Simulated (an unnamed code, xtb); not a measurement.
**Ligand exchange: AlH2Br + GeH3(SH) → AlH2(SH) + GeH3Br**

Species: AlH2Br `[AlH2][Br]`, singlet; GeH3(SH), singlet; AlH2(SH), singlet; GeH3Br `[GeH3][Br]`, singlet. The partners trade Br for SH: Al–Br and Ge–SH bonds give way to Al–SH and Ge–Br.

Shapes, held fixed at every level: PBE0-D4/def2-TZVP. Programs: unnamed code, xtb 6.7.1, xtb 6.7.1 later snapshot. The zero-point and thermal change to 298 K, harmonic and unscaled (PBE0-D4/def2-TZVP), is +0.1 kJ/mol.

```
               level                    kind  ΔH(298 K) (kJ/mol)  less CCSD(T)/def2-TZVPP core time (sum over the molecules)
            GFN0-xTB          semi-empirical               +27.4                    +16.8                                  –
         HF/def2-SVP            Hartree–Fock               +12.2                     +1.6                                  –
r2SCAN-D4/def2-TZVPP                meta-GGA                +9.2                     -1.4                               24 s
  wB97M-V/def2-TZVPP  range-separated hybrid                +9.7                     -0.9                               51 s
  wB97X-V/def2-TZVPP  range-separated hybrid                +9.4                     -1.2                               36 s
   B2PLYP/def2-TZVPP           double hybrid                +9.5                     -1.1                               21 s
    CCSD(T)/def2-SVP   coupled cluster or CI               +11.6                     +1.0                              9.2 s
       CCSD/def2-SVP   coupled cluster or CI               +12.0                     +1.4                                  –
  CCSD(T)/def2-TZVPP   coupled cluster or CI               +10.6                      0.0                               87 s
```

The highest level, CCSD(T)/def2-TZVPP, gives ΔH(298 K) = +10.6 kJ/mol; the levels span +9.2 to +27.4. The column of differences is taken from that level and isn't an error. No measured value is set beside it here. Relativity is left out for Br, Ge unless named. Correlated rows may include outer-core shells of Br, Ge, which these sets cover unevenly. Core time is wall time times threads, on shared x86 and Arm servers, and rough.

Run times: wall time, on various AMD EPYC, Arm Neoverse and Intel Xeon processors (where recorded). For example: r2SCAN-D4/def2-TZVPP single point in the unnamed code (4 runs, 4 to 6 atoms), 1.6 to 5.5 s each on 2 to 4 threads; wB97M-V/def2-TZVPP single point in the unnamed code (4 runs, 4 to 6 atoms), 3.5 to 7 s each on 2 to 4 threads; PBE0-D4/def2-TZVP vibrational analysis in the unnamed code (4 runs, 4 to 6 atoms), 21 to 37 s each on 2 to 4 threads. This isn't a like-for-like benchmark. Some hosts were shared with other jobs. The unnamed code was a development build.
